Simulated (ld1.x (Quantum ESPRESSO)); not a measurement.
# U (Z = 92), TM semilocal: configuration errors across variants

```json
{
 "Element": "U (Z = 92)",
 "Generator": "ld1.x (Quantum ESPRESSO) 7.5",
 "Type": "norm-conserving Troullier–Martins (semilocal form)",
 "Functional": "PBE",
 "Relativity": "scalar-relativistic",
 "Frozen core": "[Xe] 4f14 5d10 6s2",
 "Valence charge": "12",
 "Reference configuration": "5f3 6p6 6d1 7s1 7p0 (charge +1)",
 "Partial waves": "7s (bound): rc 3.10 bohr; 6p (bound): rc 2.65 bohr; 5f (bound): rc 1.95 bohr; 6d (bound): rc 2.85 bohr",
 "Local potential": "the d channel",
 "Core correction": "none"
}
```

All-electron excitation energies from the reference (eV): (1) 5f3 6p6 6d1 7s2 7p0 -6.706; (2) 5f3 6p6 6d1 7s0 7p0 12.048; (3) 5f3 6p6 6d0 7s0 7p0 30.194; (4) 5f3 6p6 6d1.5 7s1.5 7p0 -5.735; (5) 5f3 6p6 6d1 7s1.5 7p0 -3.985; (6) 5f3 6p6 6d2 7s1 7p0 -4.732.

In the semilocal form every listed channel keeps its own potential, so the choice of the local channel does not act on these tests. It acts once the file is put into the separable form.

A semilocal file is local in each channel, so a ghost entry of none says nothing of the separable form that plane-wave codes build from it.

Tests that are not counted but printed errors over 1 eV. “base”: 5f3 6p6 6d1 7s1 7p1 (pseudo-atom not self-consistent, printed error -750 eV). “all radii scaled by about 1.27 (s 3.94, p 3.38, d 3.62, f 2.48 bohr)”: 5f3 6p6 6d1 7s1 7p1 (pseudo-atom not self-consistent, printed error -760 eV). “form changed from semilocal to separable (Kleinman–Bylander), still TM; local potential the p channel”: 5f3 6p6 6d1 7s1 7p1 (solver errors, printed error -1.7 eV). “wave 5f (bound): rc 1.95 bohr becomes 5f (bound): rc 2.22 bohr”: 5f3 6p6 6d1 7s1 7p1 (an occupied level unbound or not found, printed error -12.9 eV). “wave 7s (bound): rc 3.10 bohr becomes 7s (bound): rc 2.24 bohr”: all (the test run did not reproduce the reference configuration, from which every error is measured).

3 further variants failed, have other tests or another functional or relativity, and are left out.

A true bound ghost makes a file unfit for plane-wave use even where its test errors are small: the radial tests pick states by their node count and pass the ghost by. Where a test does run into it, the solver fails or the error is huge.

Errors AE − PS in meV (a dash: test not solved or not reliable):

| change | (1) | (2) | (3) | (4) | (5) | (6) | bound ghosts |
| --- | --- | --- | --- | --- | --- | --- | --- |
| base | +5.0 | -4.1 | +26 | +6.8 | +2.7 | +5.2 | none |
| all radii scaled by about 1.27 (s 3.94, p 3.38, d 3.62, f 2.48 bohr) | +5.6 | -5.7 | +27 | +7.9 | +2.8 | +7.8 | p |
| form changed from semilocal to separable (Kleinman–Bylander), still TM; local potential the p channel | 0.0 | -4.0 | +27 | +0.2 | +1.4 | -1.2 | s |
| wave 5f (bound): rc 1.95 bohr becomes 5f (bound): rc 2.22 bohr | +5.1 | -4.0 | +27 | +6.9 | +2.7 | +5.5 | none |
| wave 7s (bound): rc 3.10 bohr becomes 7s (bound): rc 2.24 bohr | – | – | – | – | – | – | s |
| core correction a·sin(br)/r model core inside 2.38 bohr | +2.6 | -12 | -15 | +4.7 | +1.9 | +2.6 | none |
| local potential the s channel | +5.0 | -4.1 | +26 | +6.8 | +2.7 | +5.1 | none |
| wave 6d (bound): rc 2.85 bohr becomes 6d (bound): rc 3.78 bohr | +4.9 | -4.3 | +27 | +6.8 | +2.7 | +5.3 | none |

(1) Give the same row for: wave 6p (bound): rc 2.65 bohr becomes 6p (bound): rc 2.92 bohr.

## Answers

(1) +5.1, -4.0, +29, +6.8, +2.7, +5.3; bound ghosts: none. Not counted: 5f3 6p6 6d1 7s1 7p1 (solver errors, printed error -733 eV).

Timing: 9 timed runs behind this took 2.1 to 6.8 s of wall time each (median 3.4 s), on one thread (processor not recorded).
